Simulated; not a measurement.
Consider the ligand exchange at the Si–C bond: `BC[SiH](O)F` + `[OH][GeH3]` → `O[SiH](F)[O][GeH3]` + `BC`.

Gas-phase electronic energies from the program, PBE0-D4/def2-TZVP geometries. CCSD(T)/CBS is the MP2 limit (def2-TZVPP, def2-QZVPP) plus CCSD(T) − MP2 in def2-TZVPP, frozen cores. This one scheme is used for every species. Functionals use def2-TZVPP. HSE06 is defined as in plane-wave codes. For Ge outer-core shells are correlated without core-valence functions, which leaves a few kJ/mol of doubt a bond. Scalar relativity is left out up to krypton. Each species was taken in one conformer, which may not be the lowest.

`BC[SiH](O)F`:

Cartesian coordinates in Å:
```
B 0.336 0.310 1.580
C -0.714 0.442 0.466
Si 0.074 0.031 -1.180
O 0.945 -1.347 -1.143
F -1.121 -0.102 -2.232
H 0.468 -0.720 2.176
H 1.079 1.215 1.833
H -1.086 1.462 0.318
H -1.559 -0.251 0.553
H 0.986 1.078 -1.674
H 0.592 -2.118 -0.696
```

`[OH][GeH3]`:

```xyz
6

O    -1.014    0.435   -0.815
Ge    0.379    0.032    0.221
H    -1.639   -0.289   -0.893
H     1.237    1.300    0.211
H     1.142   -1.170   -0.368
H    -0.106   -0.308    1.644
```

`O[SiH](F)[O][GeH3]`:

```xyz
10

O    -0.803   -0.953   -1.376
Si    0.072    0.422   -1.280
F    -0.926    1.656   -1.451
O     0.793    0.457    0.152
Ge    0.385   -0.166    1.776
H    -1.484   -1.020   -2.045
H     1.074    0.548   -2.350
H     0.754   -1.654    1.809
H    -1.114    0.054    2.024
H     1.247    0.656    2.740
```

`BC`:

```xyz
7

B     0.495    0.311   -0.657
C    -0.377   -0.307    0.464
H     1.691    0.319   -0.573
H    -0.007    0.853   -1.600
H     0.106   -1.089    1.052
H    -0.534    0.537    1.159
H    -1.375   -0.624    0.154
```

| level | ΔE (kJ/mol) |
| --- | --- |
| HSE06-D4 | -109.9 |
| BLYP | -115.9 |

What does CCSD(T)/CBS give? (Estimate.)

Computed: -119.5 kJ/mol. The listed levels differ from it by 9.6, 3.6 kJ/mol.

What do rigid-rotor, harmonic-oscillator terms from PBE0-D4/def2-TZVP frequencies (298.15 K, 1 bar) make of the CCSD(T)/CBS value? (Estimate.)

Computed: ΔZPE = -0.9 kJ/mol, ΔH = -119.5 kJ/mol, ΔS = 11 J/(mol·K), ΔG = -122.6 kJ/mol. Modes under 50 cm⁻¹ make the entropy rough.

Largest T1 diagnostic among the species: 0.012.

In def2-TZVPP, CCSD(T) changes the Hartree–Fock value by +24.1 kJ/mol (the triples alone add +3.7 kJ/mol) and MP2 changes it by +24.5 kJ/mol. From r2SCAN to r2SCAN0 (25 % exact exchange), in def2-TZVPP and without D4, ΔE moves by −3.6 kJ/mol. Leaving LDA and LC-ωPBE aside and taking each functional with its dispersion term where it has one, the values, not all of them listed here, spread over 30.5 kJ/mol, from BHLYP-D4 to revPBE-D4.

CCSD(T)/CBS has its own doubt, a few kJ/mol and more with outer-core shells, so smaller differences from it don't rank the levels.

Wall times of runs on species here (6 to 11 atoms): revPBE-D4/def2-TZVPP single point (4 runs), 0.35 to 2 s each on 2 to 4 threads; LC-wPBE/def2-TZVPP single point (4 runs), 0.4 to 2.5 s each on 2 to 4 threads; BHLYP-D4/def2-TZVPP single point (4 runs), 0.45 to 2.9 s each on 2 to 4 threads; CCSD(T)/def2-QZVPP single point (2 runs), 6.5 to 29 s each on 2 to 4 threads, plus one NVIDIA H100 GPU for one of the runs; PBE0-D4/def2-TZVP relaxation (4 runs), 2.2 to 54 s each on 2 to 4 threads; PBE0-D4/def2-TZVP vibrational analysis (4 runs), 11 s to 2.2 min each on 2 to 4 threads. They ran on various Arm Neoverse and Intel Xeon processors (where recorded). Some hosts and some GPUs were shared, so the times are rough. The program was a development build.
